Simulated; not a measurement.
Question: The mean radii <r> (bohr) of the occupied orbitals of an atom or ion are listed with their occupations. Calculated with a radial shooting solver on a logarithmic mesh with Libxc functionals: Dirac Kohn-Sham, Wu-Cohen GGA, spin-unpolarised, spherical densities, finite nucleus; Fermi nuclear charge, rms radius of each element as measured or else 0.836 A^(1/3) + 0.57 fm.

orbital  occ.      <r>
1s1/2       2  0.01106
2s1/2       2  0.04548
2p1/2       2  0.03592
2p3/2       4  0.04810
3s1/2       2   0.1195
3p1/2       2   0.1111
3p3/2       4   0.1328
3d3/2       4   0.1136
3d5/2       6   0.1197
4s1/2       2   0.2570
4p1/2       2   0.2531
4p3/2       4   0.2937
4d3/2       4   0.2862
4d5/2       6   0.2974
4f5/2       6   0.2781
4f7/2       8   0.2835
5s1/2       2   0.5161
5p1/2       2   0.5283
5p3/2       4   0.6119
5d3/2       4   0.6598
5d5/2       6   0.6871
6s1/2       2    1.113
6p1/2       2    1.219
6p3/2       4    1.479
5f5/2       6   0.8874
5f7/2       8   0.9136
7s1/2       1    2.761
6d3/2       2    2.098

Name the element and its charge. Open shells, if any, fill j = l - 1/2 first.

Answer: Z = 105, dubnium, charge +2: Db2+ in [Rn] 5f14 6d2 7s1. The 1s radius gives Z: for a bare nucleus <r> = (2 gamma + 1)/(2Z) with gamma = sqrt(1 - (Z/c)^2), 0.01088 bohr for Z = 105, and screening makes it slightly larger (0.01106 here). The occupations add up to 103, and the charge is Z minus that.

Timing: the calculation behind this took 0.18 s on one thread (processor not recorded).
